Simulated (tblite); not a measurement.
Species: C₄H₆ClNO (charge +1 and doublet state).
Z-matrix (Å and degrees, GFN2-xTB geometry), rows numbered from 1:
```
N 
C   1  1.3204
O   2  1.2378  1  122.46
C   2  1.4885  1  116.91  3  -179.86
C   4  1.3308  2  120.87  1   178.09
C   5  1.4813  4  123.53  2     3.64
Cl  6  1.7458  5  115.26  4  -123.11
H   1  1.0123  2  119.29  3    -0.50
H   1  1.0084  2  122.51  3  -179.27
H   4  1.0785  2  116.81  1    -1.23
H   5  1.0853  4  119.72  2  -175.90
H   6  1.1656  5  102.37  4    -5.83
H   6  1.0947  5  113.86  4   108.10
```

Structure optimised with GFN2-xTB, isolated species. This method treats the open shell by occupation alone, without spin polarisation.

Masses are those of the commonest isotopes; rigid-rotor values at the optimised geometry. The values belong to one conformer with, in the numbering `[NH2:1][C:2](=[O:3])[CH+:4][CH:5][CH2:6][Cl:7]`, H–N1–C2–O3 -1° and -179°, N1–C2–C4–C5 178°, C2–C4–C5–C6 4°, C4–C5–C6–Cl7 -123°.

Q: What are A, B and C (MHz)?

A: Ia = 87.90, Ib = 474.14, Ic = 528.51 u·Å²; 505379 MHz·u·Å²/I gives A = 5749, B = 1066, C = 956.2 MHz.

Q: Classify the top.

A: A near-prolate asymmetric top. Ray's parameter κ = (2B − A − C)/(A − C) = -0.954; −1 is the prolate and +1 the oblate limit.

Q: What does the inertial defect say?

A: Not planar: Δ = Ic − Ia − Ib = -33.54 u·Å². For a rigid frame Δ = −2 Σ m c², so Σ m c² = 16.77 u·Å² lies off the ab plane: 3.99 from hydrogen and 12.78 from heavier atoms. The atom farthest from that plane is 1.73 Å away.

Q: Give the coordinates in the principal-axis frame, origin at the centre of mass.

A: The sense of each axis is arbitrary; atoms in the order of the calculation.
```tsv
atom	mass (u)	a (Å)	b (Å)	c (Å)
N1	14.003	-3.040	0.172	-0.358
C2	12.000	-1.763	0.167	-0.022
O3	15.995	-1.161	1.194	0.315
C4	12.000	-1.060	-1.144	-0.067
C5	12.000	0.237	-1.234	0.220
C6	12.000	1.055	-0.086	0.673
Cl7	34.969	2.457	0.264	-0.308
H8	1.008	-3.555	1.043	-0.335
H9	1.008	-3.534	-0.667	-0.623
H10	1.008	-1.648	-2.003	-0.351
H11	1.008	0.746	-2.187	0.117
H12	1.008	0.311	0.806	0.577
H13	1.008	1.336	-0.132	1.730
```

Q: Estimate the classical rotational partition function at 200 K, 298.15 K and 500 K.

A: Point group C1, symmetry number σ = 1; q = (√π/σ)·√((kT/h)³/(ABC)), k/h = 20836.6 MHz/K: 197000 at 200 K, 359000 at 298.15 K, 779000 at 500 K.

For this open shell read J as N, the rotation without spin; fine and hyperfine splittings come on top. Its GFN2-xTB frequencies are all real (lowest 54 cm⁻¹). These are rigid-rotor constants of the computed structure; measured ground-state constants (B0) also hold zero-point vibration.

Wall time of the runs with 13 atoms in the input: GFN2-xTB harmonic vibrations run, 0.35 s; GFN2-xTB geometry optimisation, 0.52 s. They ran on one thread of Arm Neoverse V1. This isn't a like-for-like benchmark. The hosts were shared, so the times are rough.
